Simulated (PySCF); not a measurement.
Screening by computed properties: pick the candidate that meets the target.

Each SMILES stands for a single optimised conformer of the isolated species, non-relativistic unless stated. Electronic properties by PySCF.

The conformers computed, where there is a choice (atom-mapped SMILES and torsion angles):
- `[CH2:1]=[C:2]([SiH3:3])/[CH:4]=[N:5]\[CH2:6][CH2:7][CH3:8]`: C1–C2–C4–N5 65°, C4–N5–C6–C7 128°, N5–C6–C7–C8 -68°
- `[CH2:1]=[CH:2][P:3]([CH2:4][C:5]([F:6])([F:7])[F:8])[CH:9]1[CH2:10][CH2:11]1`: C1–C2–P3–C4 136°, C2–P3–C4–C5 -78°, P3–C4–C5–F6 -50°, C2–P3–C9–C10 101°
- `[CH3:1][CH:2]1[CH2:3][P:4]([C:5]([F:6])([F:7])[F:8])[CH2:9]1`: C3–P4–C5–F6 -36°
- `[CH3:1]/[CH:2]=[P:3]/[c:4]1[cH:5][cH:6][cH:7][s:8]1`: C2–P3–C4–C5 180°
- `[CH:1]#[C:2][C@H:3]([CH3:4])[SiH2:5][NH:6][CH2:7][CH3:8]`: C2–C3–Si5–N6 -55°, C3–Si5–N6–C7 -179°, Si5–N6–C7–C8 -83°
- `[CH3:1]/[CH:2]=[P:3]/[CH2:4][CH2:5][C:6]([F:7])([F:8])[F:9]`: C2–P3–C4–C5 -72°, P3–C4–C5–C6 -60°, C4–C5–C6–F7 68°

The conformers of `NC(=O)C1=C[C@@H](F)COC1` and `C=CCN1CCCN1C` aren't listed.

Task: Wanted: dipole moment above 2 D (PBE0/pcSseg-1) and smallest rotational constant below 0.8 GHz (GFN2-xTB), at GFN2-xTB geometries. Which candidate meets both?
A. `s1cccc1/P=C/C`
B. `C=CP(CC(F)(F)F)C1CC1`
C. `C=C([SiH3])/C=N\CCC`
D. `C(P1CC(C)C1)(F)(F)F`

Result: B. Computed values:
```csv
species,dipole moment,smallest rotational constant
s1cccc1/P=C/C,0.89 D,0.719 GHz
C=C([SiH3])/C=N\CCC,1.76 D,0.834 GHz
C(P1CC(C)C1)(F)(F)F,2.79 D,0.888 GHz
C=CP(CC(F)(F)F)C1CC1,3.13 D,0.487 GHz
```

Task: Wanted: HOMO energy between -7.4 eV and -6.8 eV (PBE0/pcSseg-1) and HOMO–LUMO gap below 5.8 eV (PBE0/pcSseg-1), at GFN2-xTB geometries. Which candidate meets both?
A. `C=C([SiH3])/C=N\CCC`
B. `C=CCN1CCCN1C`
C. `C/C=P/CCC(F)(F)F`
D. `C=CP(CC(F)(F)F)C1CC1`
E. `C/C=P/c1cccs1`
F. `C#C[C@H](C)[SiH2]NCC`
G. `C1(=C[C@H](COC1)F)C(N)=O`

Result: C. Computed values:
```
                 species  HOMO energy  HOMO–LUMO gap
C1(=C[C@H](COC1)F)C(N)=O     -7.49 eV        6.33 eV
    C=CP(CC(F)(F)F)C1CC1     -7.27 eV        6.86 eV
        C/C=P/CCC(F)(F)F     -7.04 eV        5.62 eV
     C=C([SiH3])/C=N\CCC     -6.93 eV        6.04 eV
    C#C[C@H](C)[SiH2]NCC     -6.67 eV        7.23 eV
           C/C=P/c1cccs1     -6.33 eV        4.54 eV
            C=CCN1CCCN1C     -6.22 eV        6.62 eV
```

Time and hardware: 8 timed runs behind this (PBE0/pcSseg-1 NMR shielding; inputs of 15 to 23 atoms) took 31 s to 2 min of wall time each (median 69 s), on one thread of various AMD EPYC, Arm Neoverse and Intel Xeon processors (where recorded). Some hosts were shared with other jobs.
